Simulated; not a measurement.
Reactions of CH$_{4}$GaN, SMILES `C=[N][GaH2]`.

Isolated molecules relaxed with PBE0-D4/def2-TZVP; ΔE leaves out vibrations. CCSD(T)/CBS is the MP2 limit (def2-TZVPP, def2-QZVPP) plus CCSD(T) − MP2 in def2-TZVPP, frozen cores. This one scheme is used for every species, atoms too. Double bonds are as drawn, so ΔE can hold a change between cis and trans. Functionals use def2-TZVPP. Open shells (•) are unrestricted, without spin–orbit coupling. Spin–orbit coupling would lower the free atoms: a little for C; clearly for Ga. Elements past krypton have def2 core potentials. Bonds to Ga, Ge, Sb are less sure, by a few kJ/mol each and by 10 to 20 or more in all where they break to atoms, as the def2 sets lack core-valence functions. Scalar relativity is left out up to krypton. One conformer a species, not always the lowest.

| reaction | r2SCAN-D4 (kJ/mol) | ωB97X-V (kJ/mol) | B2PLYP (kJ/mol) | CCSD(T)/CBS(def2) (kJ/mol) |
| --- | --- | --- | --- | --- |
| `C=[N][GaH2]` + `OC/C(O)=N\[SiH3]` → `O/[C]([GaH2])=N/[SiH3]` + `C=NCO` | 47 | 44 | 48 | 40 |
| `C=[N][GaH2]` + `O[BH][Al]([SiH3])[SiH3]` → `O[BH][GaH2]` + `C=[N][Al]([SiH3])[SiH3]` | -68 | -67 | -69 | -66 |
| `C=[N][GaH2]` + `[SiH3][GeH3]` → `[SiH3][GeH2][GaH2]` + `C=N` | -9 | -11 | -8 | -16 |
| `C=[N][GaH2]` + `N=[C](O)[GaH2]` → `[GaH2][GaH2]` + `C=NC(=N)O` | -6 | -4 | 3 | 1 |
| `C=[N][GaH2]` + `[CH3][Sb]([CH3])[OH]` → `[CH3][Sb]([OH])[GaH2]` + `C=NC` | 30 | 28 | 30 | 34 |
| `C=[N][GaH2]` → C• + Ga• + 4 H• + N• | 2226 | 2237 | 2207 | 2226 |
| `C=[N][GaH2]` + silanol → `[SiH3][O][GaH2]` + `C=N` | -51 | -59 | -56 | -56 |
| `C=[N][GaH2]` + `[CH3][SbH][OH]` → `[CH3][Sb]([OH])[GaH2]` + `C=N` | -13 | -15 | -14 | -20 |
| `C=[N][GaH2]` + `CC[SiH2]P` → `P[SiH2][GaH2]` + `C=NCC` | 53 | 49 | 53 | 52 |
| `C=[N][GaH2]` + trimethylsilanol → `C[Si](C)(C)[GaH2]` + `C=NO` | 290 | 287 | 303 | 300 |

Largest T1 diagnostic: 0.017, for `C=[N][GaH2]`.

Wall times of runs on species here (5 to 16 atoms): PBE0-D4/def2-TZVPP single point (25 runs), 0.6 to 9 s each on 2 to 4 threads, plus one NVIDIA H100 GPU for 2 of the runs; PBE0-D4/def2-TZVP vibrational analysis (20 runs), 11 s to 4.7 min each on 2 to 4 threads, plus one NVIDIA H100 GPU for 2 of the runs. They ran on various AMD EPYC, Arm Neoverse and Intel Xeon processors (where recorded). Some hosts and some GPUs were shared, so the times are rough. The program was a development build.
